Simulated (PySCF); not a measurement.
This PySCF input asks for the NMR shieldings of `C[C@@H](F)[GeH2][CH2]C([SiH3])[SiH3]`, C4H15FGeSi2; the geometry comes from GFN2-xTB.

```python
import basis_set_exchange as bse
import numpy as np
from pyscf import gto, dft
from pyscf.prop import nmr

atoms = """
C     2.856911   -0.762716    0.163989
C     2.159350   -0.536862   -1.161869
F     1.328887   -1.624430   -1.434427
Ge    0.990914    1.094499   -1.207689
C    -0.275104    1.114809    0.319117
C    -1.152091   -0.130926    0.463177
Si   -1.962273   -0.145543    2.187758
Si   -2.412744   -0.295342   -0.956289
H     2.125480   -0.848463    0.965893
H     3.508441    0.083964    0.370023
H     3.452983   -1.673937    0.142069
H     2.889362   -0.526954   -1.978392
H     0.336362    1.150786   -2.562706
H     1.915177    2.294504   -1.144629
H    -0.901519    2.005608    0.237720
H     0.336813    1.254558    1.217450
H    -0.509539   -1.015671    0.406875
H    -2.814894    1.036027    2.334792
H    -2.740418   -1.367923    2.377626
H    -0.903526   -0.083060    3.204742
H    -3.193419    0.946847   -1.027245
H    -3.297498   -1.425599   -0.667799
H    -1.742408   -0.517189   -2.240108
"""
names = dict.fromkeys(["C", "F", "Ge", "Si", "H"], "pcSseg-1")
basis = {el: gto.basis.parse(bse.get_basis(n, elements=[el], fmt="nwchem")) for el, n in names.items()}
mol = gto.M(atom=atoms, basis=basis, charge=0, verbose=0)
mf = dft.RKS(mol, xc="PBE0")
mf.grids.level = 2
mf.grids.alignment = dft.numint.BLKSIZE   # the property module wants whole blocks of grid points
mf.conv_tol = 1e-9
mf.kernel()

calc = nmr.RKS(mf)   # GIAO
C = mf.mo_coeff
Co = C[:, mf.mo_occ > 0]
resp = mf.gen_response(singlet=True, hermi=2)
def vind(x):   # induced exchange potential for any number of trial vectors
    d = np.einsum("pi,xij,qj->xpq", C, 2 * x.reshape(-1, C.shape[1], Co.shape[1]), Co, optimize=True)
    return np.einsum("xpq,pi,qj->xij", resp(d - d.transpose(0, 2, 1)), C, Co, optimize=True).ravel()
mo1, _ = nmr.rhf.solve_mo1(calc, with_cphf=vind)
sigma = calc.kernel(mo1)
for i, s in enumerate(sigma):   # ppm
    w = np.linalg.eigvalsh((s + s.T) / 2)
    print("%2d %-2s iso %8.1f  s11 %8.1f  s22 %8.1f  s33 %8.1f" % (i, mol.atom_pure_symbol(i), w.mean(), *w))
```

Question: What does it print?

Answer: 
```
 0 C  iso    164.7  s11    147.8  s22    163.2  s33    183.2
 1 C  iso     93.0  s11     44.9  s22     73.8  s33    160.1
 2 F  iso    404.1  s11    362.8  s22    405.0  s33    444.4
 3 Ge iso   1502.8  s11   1389.7  s22   1519.7  s33   1599.0
 4 C  iso    173.9  s11    161.9  s22    164.6  s33    195.3
 5 C  iso    188.5  s11    174.0  s22    189.8  s33    201.8
 6 Si iso    409.8  s11    364.7  s22    389.1  s33    475.5
 7 Si iso    416.8  s11    378.9  s22    400.8  s33    470.9
 8 H  iso     29.9  s11     24.6  s22     31.5  s33     33.6
 9 H  iso     30.5  s11     26.0  s22     28.7  s33     36.7
10 H  iso     29.6  s11     25.4  s22     26.6  s33     36.8
11 H  iso     26.3  s11     23.8  s22     25.3  s33     29.8
12 H  iso     27.2  s11     20.6  s22     23.0  s33     38.0
13 H  iso     27.9  s11     21.5  s22     22.3  s33     39.9
14 H  iso     30.6  s11     25.4  s22     29.7  s33     36.7
15 H  iso     30.0  s11     24.2  s22     30.0  s33     35.7
16 H  iso     30.9  s11     24.8  s22     30.7  s33     37.1
17 H  iso     27.9  s11     24.6  s22     26.2  s33     33.1
18 H  iso     27.6  s11     23.7  s22     25.4  s33     33.8
19 H  iso     27.7  s11     23.8  s22     26.4  s33     32.9
20 H  iso     28.0  s11     25.0  s22     25.7  s33     33.2
21 H  iso     27.8  s11     24.0  s22     25.6  s33     33.8
22 H  iso     27.2  s11     22.6  s22     27.8  s33     31.4
```

These numbers come from an equivalent density-fitted implementation of the same equations, which agrees with the script to about 0.01 ppm for H and up to a few tenths of a ppm for heavy atoms, so last digits may differ.

Relativistic effects, spin–orbit coupling among them, are left out; they matter for Ge and for the light atoms bonded to it.

Size and cost of the density-fitted run: 249 basis functions, 3.6 min wall time on 1 thread of an Intel Xeon, shared host; peak memory 1.2 GiB.
